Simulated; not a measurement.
Stretching the Sb1–H2 bond in stibine (SMILES [SbH3]) (multiplicity 1 held, fragments rigid). Energies count from the point at 1.714 Å.
Geometry at that point (charge 0, multiplicity 1):
```xyz
4

Sb     0.000    -0.001     0.054
H     -0.904    -1.083    -0.920
H     -0.498     1.336    -0.897
H      1.394    -0.225    -0.917
```

R- and RO- levels are restricted; in cc, def2 and unpolarised 6-31G sets they are followed outwards from rest. Active spaces are followed from a long bond inwards. Curves can end on different states.

Cores are frozen in the correlated methods. Filled d and f shells under p-block atoms count as core.

Codes used: unnamed code (Gaussian basis) for Hartree–Fock, density functionals and correlated methods. Values without a source in brackets are computed. In def2 rows elements past Kr take small-core potentials, without spin–orbit coupling.

R-PBE/def2-TZVPP gives 408.4 kJ/mol for the energy at R = 5.484 Å.

Where do these levels fall relative to PBE: R-r2SCAN/def2-TZVPP, R-wB97X-V/def2-TZVPP, R-MP2/def2-TZVPP, R-CCSD(T)/def2-TZVPP, SC-NEVPT2 on CASSCF(2,2)/def2-TZVPP, FIC-MRCISD+Q on CASSCF(2,2)/def2-TZVPP.

R-r2SCAN/def2-TZVPP 34.3; R-wB97X-V/def2-TZVPP 182.6; R-MP2/def2-TZVPP -24.4; R-CCSD(T)/def2-TZVPP -169.7; SC-NEVPT2 on CASSCF(2,2)/def2-TZVPP -135.1; FIC-MRCISD+Q on CASSCF(2,2)/def2-TZVPP -119.8 kJ/mol. 2 of 6 lie above PBE; the widest gap is to R-wB97X-V/def2-TZVPP. With the bond this far stretched, restricted CCSD(T) breaks down and falls below both multireference levels: its value is a failure of the method, not the bond's true energy.

Doubts at one or more of the structures used: a restricted determinant that unrestricted orbitals would lower (R-PBE/def2-TZVPP, R-r2SCAN/def2-TZVPP, R-wB97X-V/def2-TZVPP, R-MP2/def2-TZVPP, R-CCSD(T)/def2-TZVPP); other coupled-cluster roots lie near (R-CCSD(T)/def2-TZVPP); T1 above 0.05 (R-CCSD(T)/def2-TZVPP).

The program is a quantum-chemistry and plane-wave code.
